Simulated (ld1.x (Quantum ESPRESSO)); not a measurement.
Pseudopotential generation for molybdenum (Mo): ultrasoft, LDA (PZ), scalar-relativistic.

* Element: molybdenum (Mo)
* Generator: ld1.x (Quantum ESPRESSO) 7.5
* Type: ultrasoft
* Functional: LDA (PZ)
* Relativity: scalar-relativistic
* Frozen core: [Kr]
* Valence charge: 6
* Reference configuration: 4d5 5s0 5p1
* Partial waves: 5s (bound, empty): rcut 3.25, rcutus 3.45 bohr; 5s channel at 1.1 Ry: rcut 3.25, rcutus 3.45 bohr; 5p (bound): rcut 2.50, rcutus 3.25 bohr; 5p channel at 0.6 Ry: rcut 2.50, rcutus 3.25 bohr; 4d (bound): rcut 1.25, rcutus 1.55 bohr; 4d channel at 0.55 Ry: rcut 1.25, rcutus 1.55 bohr
* Local potential: all-electron potential smoothed inside 1.20 bohr (lloc = -1)
* Core correction: a·sin(br)/r model core inside 1.00 bohr
* Augmentation charge: PSQ, inside the norm-conserving radii

All-electron outer shells of the reference configuration (LDA (PZ), scalar-relativistic, ld1.x):

```tsv
shell	level (eV)	outermost node (bohr)	outermost maximum (bohr)
4s	-65.77	0.51	0.99
4p	-39.95	0.52	1.06
5s	-5.24	1.34	2.86
4d	-5.20	0.53	1.38
5p	-1.90	1.54	3.91
```

Question: Does the generator finish with these settings?

Answer: Yes, a potential is produced and its reference levels are reproduced.

Question: What does a ghost test show?

Answer: Ghost state, extra bound levels that the all-electron valence spectrum of the same l lacks: p at -132.4 eV (s not tested). A true bound ghost makes a file unfit for plane-wave use.

Question: Is the overlap operator S = 1 + Σ q|β⟩⟨β| positive definite (Bessel basis up to 400 Ry)?

Answer: No: its lowest eigenvalue is -0.906, in the s channel, so the generalised eigenproblem breaks down once the basis is large enough.

Question: Tests: 4d5 5s1 5p0; 4d5 5s0 5p0; 4d4 5s0 5p0; 4d4 5s1 5p1; 4d3 5s0 5p0; 4d2 5s0 5p0; 4d5 5s0.5 5p0. Which has the largest error in its energy relative to the reference configuration, and how large is it?

Answer: 4d2 5s0 5p0, with -1467 meV (all-electron minus pseudo) on +86.30 eV.

Its overlap operator is not positive definite in a basis up to 400 Ry (lowest eigenvalue s -0.91), so the file is unfit for use: the generalised eigenproblem breaks down once the basis is large enough, and its test numbers describe a broken file.

Run time: the calculation behind this took 1.7 s (wall time) on one thread (processor not recorded).
